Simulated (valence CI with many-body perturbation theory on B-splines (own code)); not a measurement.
**Sensitivity of CI+MBPT for Ds39+**

Calculated by relativistic CI+MBPT: three valence electrons over a frozen Dirac-Fock core [Xe] 4f14, a basis of 6 s, 6 p, 5 d, 5 f, 1 g functions for each j, with the one-electron correlation potential Σ1, the two-electron term Σ2, the three-electron term Σ3, Breit, model QED; selected CI, second order for the rest, scaled by the run's own slope (own B-spline code, finite nucleus).

No measured spectrum was set against this ion. As an estimate, large intervals hold to a few tenths of a per cent, small ones and those within an open d or f shell to about a per cent. Only levels of the ground parity were solved; by the run's estimate the other parity begins above the list, which can be wrong where configurations are misplaced.

The reference run has the lowest level (5d3/2^3) J=3/2 and an ionisation energy of 1413.41 eV. Its largest variational space holds 2256 state functions.

Levels are named by their leading jj configuration (3d3/2^4 stands for four electrons in 3d with j = 3/2), which in mixed levels can hold well under half, so a name can repeat and another be missing. Letters in brackets count levels of one name in rising energy.

Changed runs:
A. box radius (bohr) 4.7112 → 2.61
B. natural orbitals for correlation on → off; shift of the energy in Σ1 (hartree) 0 → 9.8
C. Davidson tolerance 2e-05 → 0.0003
D. scale of Σ1 1 → 0 (bad on purpose)

Excitation energies of the reference run in cm⁻¹, and shifts in cm⁻¹:

```csv
Level,Reference,A,B,C,D
(5d3/2^2 5d5/2) J=5/2 [a],270383,+0.7,+1441,0,-2094
(5d3/2^2 5d5/2) J=3/2,283588,+0.9,+1481,0,-2084
(5d3/2^2 5d5/2) J=1/2,297873,+1.0,+1543,0,-2090
(5d3/2^2 5d5/2) J=9/2,297977,+1.0,+1540,0,-2100
(5d3/2^2 5d5/2) J=7/2,298349,+1.0,+1552,0,-2111
(5d3/2^2 5d5/2) J=5/2 [b],357859,+1.1,+1780,0,-2122
(5d3/2 5d5/2^2) J=7/2 [a],563522,+1.4,+3014,0,-4175
(5d3/2 5d5/2^2) J=9/2,577669,+1.6,+3057,0,-4194
(5d3/2 5d5/2^2) J=3/2 [a],587055,+1.6,+3133,0,-4178
(5d3/2 5d5/2^2) J=1/2,594679,+1.8,+3168,0,-4184
(5d3/2 5d5/2^2) J=5/2 [a],595461,+1.7,+3105,0,-4165
(5d3/2 5d5/2^2) J=11/2,601923,+1.9,+3139,0,-4197
Ionisation energy (eV),1413.41,+0.0026,+0.47,0,-2.69
```

No effect on these energies: C.

Time and hardware: 5 timed runs behind this needed 50 to 55 s of wall time each (median 53 s), on one thread of Arm Neoverse V1. The hosts were shared with other jobs, which can slow a run.
